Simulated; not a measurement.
Consider the substitution at a C–C bond: `N=C(O)CCO` + `[NH2][AlH2]` → `N=C(O)[NH][AlH2]` + `CCO`.

Program: an electronic-structure code. Geometries: PBE0-D4/def2-TZVP. ΔE: electronic, gas phase. CCSD(T)/CBS is the MP2 limit (def2-TZVPP, def2-QZVPP) plus CCSD(T) − MP2 in def2-TZVPP, frozen cores. This one scheme is used for every species. Functionals use def2-TZVPP. B3LYP here is the variant with VWN-RPA as its local correlation; programs differ in this. Each species was taken in one conformer, which may not be the lowest.

```
             level  ΔE (kJ/mol)  difference from CCSD(T)/CBS
            PBE-D4         -7.4                         -4.7
         r2SCAN-D4         -9.1                         -6.4
           ωB97X-V         -7.4                         -4.7
            B2PLYP         -8.0                         -5.3
               PBE         -8.8                         -6.1
            r2SCAN         -9.6                         -6.9
              PBE0        -10.8                         -8.1
             B3LYP        -11.6                         -8.9
SCS-MP2/def2-TZVPP         -4.7                         -2.0
   CCSD/def2-TZVPP         -4.9                         -2.2
CCSD(T)/def2-TZVPP         -2.8                         -0.1
     HF/def2-QZVPP        -20.7                        -18.0
    MP2/def2-QZVPP         -2.7                          0.0
      HF/CBS(def2)        -20.8                        -18.1
     MP2/CBS(def2)         -2.6                          0.1
    CCSD/CBS(def2)         -4.8                         -2.1
       CCSD(T)/CBS         -2.7                            0
```

Largest T1 diagnostic among the species: 0.014.

In def2-TZVPP, CCSD(T) changes the Hartree–Fock value by +17.5 kJ/mol (the triples alone add +2.1 kJ/mol) and MP2 changes it by +17.7 kJ/mol.

CCSD(T)/CBS has its own doubt, a few kJ/mol and more with outer-core shells, so smaller differences from it don't rank the levels.

Wall times of runs on species here (6 to 13 atoms): PBE-D4/def2-TZVPP single point (4 runs), 1.7 to 3.1 s each on 2 to 4 threads; r2SCAN-D4/def2-TZVPP single point (4 runs), 2.6 to 6 s each on 2 to 4 threads; wB97X-V/def2-TZVPP single point (4 runs), 4 to 9 s each on 2 to 4 threads; PBE0-D4/def2-TZVP relaxation (4 runs), 10 to 40 s each on 2 to 4 threads; CCSD(T)/def2-TZVPP single point (4 runs), 8 s to 6.6 min each on 2 to 4 threads; CCSD(T)/def2-QZVPP single point, 77 s on 2 threads. They ran on Arm Neoverse V1 or Arm Neoverse V2 (where recorded). Some hosts were shared with other jobs. The program was a development build.
